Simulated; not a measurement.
Nd4+, 56 electrons, occupied as [Xe] 4f2 (the NIST ground configuration). All-electron calculation, scalar-relativistic Kohn-Sham, PBE, spin-polarised, spherical densities, finite nucleus; open shells are filled with parallel spins first (spin-orbit coupling, left out, can overturn this in heavy ions); Fermi nuclear charge, rms radius 4.9123 fm. Program: a radial shooting solver on a logarithmic mesh with Libxc functionals.

Local quantities along the radius. ELF = 1/(1 + alpha^2) is the electron localisation function; alpha = (tau - tau_W)/tau_unif compares the Pauli kinetic energy density with that of the uniform gas (summed over spins). tau is taken from the large components.

r (bohr)	ELF	alpha
0.0009576	0.999	0.02390
0.001106	0.999	0.02401
0.001267	0.999	0.02426
0.001452	0.999	0.02466
0.001663	0.999	0.02524
0.001921	0.999	0.02608
0.0022	0.999	0.02713
0.002521	0.999	0.02848
0.002888	0.999	0.03021
0.003336	0.999	0.03256
0.003821	0.999	0.03540
0.004378	0.998	0.03903
0.005056	0.998	0.04402
0.005793	0.997	0.05023
0.006637	0.997	0.05844
0.007604	0.995	0.06950
0.008781	0.993	0.08574
0.01006	0.989	0.1075
0.01153	0.981	0.1387
0.01321	0.967	0.1846
0.01525	0.938	0.2582
0.01747	0.883	0.3644
0.02002	0.785	0.5232
0.02293	0.641	0.7488
0.02649	0.476	1.050
0.03035	0.365	1.320
0.03477	0.324	1.444
0.04015	0.360	1.335
0.046	0.459	1.085
0.0527	0.588	0.8373
0.06038	0.692	0.6669
0.06973	0.744	0.5867
0.07989	0.730	0.6075
0.09153	0.646	0.7404
0.1049	0.498	1.005
0.1211	0.361	1.329
0.1387	0.341	1.391
0.159	0.441	1.126
0.1836	0.612	0.7969
0.2103	0.725	0.6159
0.241	0.753	0.5728
0.2761	0.674	0.6956
0.3188	0.425	1.163
0.3653	0.223	1.869
0.4185	0.246	1.749
0.4794	0.490	1.020
0.5537	0.710	0.6391
0.6344	0.749	0.5783
0.7268	0.673	0.6971
0.8327	0.493	1.015
0.9616	0.312	1.484
1.102	0.298	1.534
1.262	0.458	1.087
1.458	0.678	0.6895
1.67	0.771	0.5448
1.913	0.762	0.5594
2.192	0.659	0.7199
2.532	0.432	1.147
2.9	0.184	2.107
3.323	0.045	4.585
3.807	0.007	12.07
4.397	0.001	42.51
5.037	0.000	179.8

On this mesh the ELF has minima near r = 0.035, 0.14, 0.37, 1.1 bohr, which separate the shells, and maxima near 0.070 (0.74), 0.24 (0.75), 0.63 (0.75), 1.7 (0.77).

Timing: the run behind this took 0.25 s of wall time on one thread (processor not recorded).
